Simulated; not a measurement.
S II, configuration [Ne] 3s2 3p3 (the NIST ground configuration). Calculated with a radial shooting solver on a logarithmic mesh with Libxc functionals: scalar-relativistic Kohn-Sham, PBEsol, spin-polarised, spherical densities, finite nucleus; open shells are filled with parallel spins first; Fermi nuclear charge, rms radius 3.2611 fm.

Local quantities along the radius. ELF = 1/(1 + alpha^2) is the electron localisation function; alpha = (tau - tau_W)/tau_unif compares the Pauli kinetic energy density with that of the uniform gas (summed over spins); s = |grad rho|/(2 (3 pi^2)^(1/3) rho^(4/3)) is the reduced gradient. tau is taken from the large components.

r (bohr)	ELF	alpha	s
0.003528	1.000	0.01033	0.4284
0.003977	1.000	0.01047	0.4254
0.004521	1.000	0.01065	0.4230
0.005097	1.000	0.01087	0.4217
0.005747	1.000	0.01113	0.4210
0.006479	1.000	0.01145	0.4212
0.007306	1.000	0.01183	0.4221
0.008303	1.000	0.01232	0.4239
0.009362	1.000	0.01287	0.4264
0.01056	1.000	0.01354	0.4298
0.0119	1.000	0.01433	0.4341
0.01342	1.000	0.01530	0.4395
0.01525	1.000	0.01656	0.4464
0.0172	1.000	0.01802	0.4542
0.01939	1.000	0.01984	0.4635
0.02186	1.000	0.02211	0.4743
0.02484	0.999	0.02522	0.4880
0.02801	0.999	0.02901	0.5030
0.03158	0.999	0.03398	0.5205
0.03561	0.998	0.04062	0.5409
0.04015	0.998	0.04967	0.5646
0.04563	0.996	0.06331	0.5941
0.05145	0.993	0.08179	0.6263
0.05801	0.988	0.1089	0.6632
0.06541	0.978	0.1498	0.7049
0.07375	0.957	0.2128	0.7506
0.08382	0.907	0.3198	0.8009
0.0945	0.813	0.4796	0.8436
0.1066	0.656	0.7235	0.8707
0.1201	0.468	1.066	0.8648
0.1355	0.317	1.467	0.8060
0.154	0.236	1.797	0.6777
0.1736	0.231	1.827	0.5235
0.1957	0.289	1.568	0.3886
0.2207	0.412	1.195	0.3107
0.2488	0.569	0.8711	0.2931
0.2828	0.712	0.6365	0.3221
0.3188	0.797	0.5045	0.3771
0.3595	0.843	0.4310	0.4500
0.4053	0.863	0.3991	0.5389
0.457	0.860	0.4039	0.6464
0.5194	0.824	0.4626	0.7862
0.5856	0.727	0.6131	0.9409
0.6603	0.515	0.9705	1.099
0.7444	0.253	1.720	1.186
0.8394	0.120	2.710	1.068
0.954	0.114	2.789	0.6983
1.076	0.241	1.774	0.4115
1.213	0.541	0.9212	0.3413
1.367	0.784	0.5247	0.4088
1.554	0.877	0.3748	0.5444
1.752	0.896	0.3412	0.7036
1.976	0.887	0.3576	0.8979
2.228	0.855	0.4122	1.146
2.511	0.792	0.5130	1.481
2.854	0.670	0.7013	1.988
3.218	0.494	1.012	2.683
3.629	0.289	1.569	3.721
4.091	0.127	2.620	5.353
4.613	0.042	4.753	8.065
5.243	0.010	9.990	13.26
5.911	0.002	22.54	22.46
6.665	0.000	57.90	40.63

On this mesh the ELF has minima near r = 0.17, 0.95 bohr, which separate the shells, and maxima near 0.41 (0.86), 1.8 (0.90).

Timing: the calculation behind this took 0.13 s on one thread of Arm Neoverse N1. The host was shared with other jobs.
